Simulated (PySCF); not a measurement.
C₂H₁₂N₂Si₂, SMILES C[SiH2]CN[SiH2]N.

The structure is a stationary point at PBE0-D3(BJ)/def2-SVP. The structure was generated by enumeration, and PubChem lists no compound with its InChIKey, so it may never have been made. Other conformers were not sampled.

Two levels are set side by side: PBE/def2-TZVP (PySCF) and ωB97X/def2-TZVP (PySCF). Same geometry, gas phase. Differences are taken from unrounded values.

```csv
quantity,ωB97X
orbital gap (eV),11.40
highest occupied level (eV),-8.82
lowest empty level (eV),2.58
dipole moment (D),0.40
```

**Question.** What does PBE give, and how far is it from ωB97X? (The exact figures need the calculation; the answer reports its results.)

**Answer.** 
```
quantity                       PBE  PBE minus ωB97X
---------------------------  -----  ---------------
orbital gap (eV)              5.02            -6.38
highest occupied level (eV)  -5.18             3.64
lowest empty level (eV)      -0.16            -2.74
dipole moment (D)             0.41             0.01
```

Without exact exchange PBE keeps part of each electron's self-repulsion, which lifts occupied levels and narrows the gap. Differences between two approximate levels are no errors against the true value.

Rough cost on one machine, each run with all the roots and properties that it gave: ωB97X against PBE within a factor of 2.
